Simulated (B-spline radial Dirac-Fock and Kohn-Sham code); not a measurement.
**Core and valence levels of Cr⁵⁺**

System: Cr⁵⁺ in the configuration [Ar] 3d1, inside a Watson sphere of charge -5 and radius 2.7 Å (a model of the Madelung potential; inside it an electron's potential energy is raised by 26.7 eV); nuclear rms radius 3.6452 fm (A = 52).

Input of the calculation (task.json; shells as n, l, electrons):

```json
{"items": [{
  "Z": 24,
  "q": 5,
  "cfg": [[1, 0, 2], [2, 0, 2], [2, 1, 6], [3, 0, 2], [3, 1, 6], [3, 2, 1]],
  "A": 52,
  "rrms": 3.6452,
  "watson": [-5, 2.7],
  "do": ["binding"]
}]}
```

Launch: `python xray_run.py task.json out`

The computed values come from a B-spline atomic structure program: Dirac-Fock (average of configuration) total-energy differences with a finite nucleus, the Breit interaction including its frequency dependence, and self-energy and vacuum-polarisation corrections. Correlation and solid-state effects are left out. Energies are counted from the vacuum level.

All terms are in eV, carry their sign (relaxation lowers the binding energy) and add up to the binding energy; ⟨r⟩ is the mean radius of the orbital in the initial state.

| subshell | −ε (Koopmans) | relaxation | Gaunt | retardation | self-energy | vacuum polarisation | binding energy | ⟨r⟩ (bohr) |
| --- | --- | --- | --- | --- | --- | --- | --- | --- |
| K | 6106.4 | -32.57 | -6.40 | 0.38 | -2.97 | 0.24 | 6065.0 | 0.064 |
| L1 | 787.9 | -10.13 | -0.38 | 0.00 | -0.28 | 0.02 | 777.2 | 0.291 |
| L2 | 674.7 | -11.59 | -0.71 | 0.07 | 0.04 | 0.00 | 662.5 | 0.257 |
| L3 | 665.9 | -11.44 | -0.48 | 0.07 | 0.02 | 0.00 | 654.1 | 0.260 |
| M1 | 147.7 | -1.43 | -0.04 | 0.00 | -0.04 | 0.00 | 146.2 | 0.861 |
| M2 | 111.5 | -1.41 | -0.08 | 0.01 | 0.01 | 0.00 | 110.1 | 0.894 |
| M3 | 110.3 | -1.38 | -0.05 | 0.01 | 0.00 | 0.00 | 108.9 | 0.900 |
| M4,5 | 63.99 | -1.15 | 0.01 | 0.00 | 0.00 | 0.00 | 62.86 | 0.951 |

For the deepest level, K (1s), the Breit terms make up -0.099 % of the binding energy, QED -0.045 % and orbital relaxation -0.537 %.

Spin-orbit splittings: 2p 8.42 eV, 3p 1.17 eV.
